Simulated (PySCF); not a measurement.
**Finite-field polarisability of F²⁺ (fluorine, charge +2)**

[He] 2s2 2p3, high-spin 4S determinant. All numbers are calculated (PySCF 2.14, the non-relativistic Hamiltonian (point nucleus), in def2-TZVPPD (6s4p3d1f, 40 functions)). Frozen: 1s2. Energy changes in a uniform field (μhartree):

```tsv
axis	F (au)	HF	MP2	CCSD	CCSD(T)
x	0.013	-106.076	-101.727	-101.543	-101.514
x	0.026	-424.295	-406.917	-406.179	-406.065
```

Task: Derive α along x at CCSD(T) from the two fields.

Result: With ΔE = −αF²/2 − γF⁴/24, α = −(16 ΔE(F) − ΔE(2F))/(6F²) = 1.201 bohr³.

Task: And the mean polarisability at each level?

Result: HF 1.255, MP2 1.204, CCSD 1.202, CCSD(T) 1.201 bohr³.
